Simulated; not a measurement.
C₁₁H₁₂Ru⁺, that is RuCp(cyclohexadienyl) with one electron fewer. Charge 1, multiplicity 2. Geometry PBE-D4/def2-SVP, that of the neutral singlet; atoms count from 1.

Cartesian coordinates in Å:
```
Ru -0.0934 -0.1152 0.2379
C -0.9822 -1.1106 1.9878
C -0.9991 -2.0133 0.8629
C -1.8247 -1.4248 -0.1667
C -2.3041 -0.1646 0.3158
C -1.7841 0.0374 1.6465
H -0.4793 -1.2845 2.9473
H -0.5096 -2.9937 0.8106
H -2.0481 -1.8654 -1.1459
H -2.9521 0.5288 -0.2343
H -1.9935 0.8983 2.2934
C 0.9397 1.0564 -2.0708
C 1.1763 -0.3407 -1.5234
C 1.9519 -0.5025 -0.3300
C 1.9363 0.5594 0.6406
C 1.0812 1.6896 0.3917
C 0.3542 1.7304 -0.8417
H 0.1764 1.0170 -2.8724
H 1.8459 1.5573 -2.4993
H 1.0778 -1.2123 -2.1910
H 2.4510 -1.4535 -0.0846
H 2.4724 0.4579 1.5957
H 0.9104 2.4265 1.1926
H -0.4033 2.5220 -0.9627
```

In the def2 sets Ru takes a core potential; there is no spin–orbit coupling. Single mean-field runs in def2-TZVP are fitted with def2-universal-jkfit.

Estimate the Mulliken populations from the PBE0/def2-TZVP orbitals of the program.


| atom | charge (e) | spin (α − β) | d electrons |
| --- | --- | --- | --- |
| Ru1 | 0.34 | 0.84 | 6.48 |
| C2 | -0.12 | -0.05 | – |
| C3 | -0.14 | 0.04 | – |
| C4 | -0.12 | 0.02 | – |
| C5 | -0.12 | 0.00 | – |
| C6 | -0.13 | 0.04 | – |
| H7 | 0.18 | 0.00 | – |
| H8 | 0.18 | 0.00 | – |
| H9 | 0.18 | 0.00 | – |
| H10 | 0.18 | 0.00 | – |
| H11 | 0.18 | 0.00 | – |
| C12 | -0.16 | 0.00 | – |
| C13 | -0.06 | 0.06 | – |
| C14 | -0.24 | -0.02 | – |
| C15 | -0.04 | -0.01 | – |
| C16 | -0.24 | -0.02 | – |
| C17 | -0.06 | 0.07 | – |
| H18 | 0.16 | 0.00 | – |
| H19 | 0.17 | 0.05 | – |
| H20 | 0.17 | 0.00 | – |
| H21 | 0.17 | 0.00 | – |
| H22 | 0.17 | 0.00 | – |
| H23 | 0.17 | 0.00 | – |
| H24 | 0.17 | 0.00 | – |
Mulliken values and Mayer orders depend strongly on the basis.

Where does the spin sit?

Summed by element: Ru 0.84, C 0.12, H 0.05, of 1 unpaired in all. Largest on single atoms: Ru1 0.84, C17 0.07, C13 0.06.

And the Mayer bond orders between bonded heavy atoms (over 0.3)?

Ru1–C2 0.44 (2.20 Å); Ru1–C3 0.45 (2.19 Å); Ru1–C4 0.45 (2.21 Å); Ru1–C5 0.45 (2.21 Å); Ru1–C6 0.45 (2.21 Å); Ru1–C13 0.60 (2.18 Å); Ru1–C14 0.49 (2.16 Å); Ru1–C15 0.45 (2.18 Å); Ru1–C16 0.48 (2.16 Å); Ru1–C17 0.59 (2.18 Å); C2–C3 1.19 (1.44 Å); C2–C6 1.20 (1.44 Å); C3–C4 1.19 (1.45 Å); C4–C5 1.20 (1.43 Å); C5–C6 1.19 (1.44 Å); C12–C13 1.02 (1.52 Å); C12–C17 1.01 (1.52 Å); C13–C14 1.25 (1.43 Å); C14–C15 1.19 (1.44 Å); C15–C16 1.19 (1.44 Å); C16–C17 1.25 (1.43 Å).
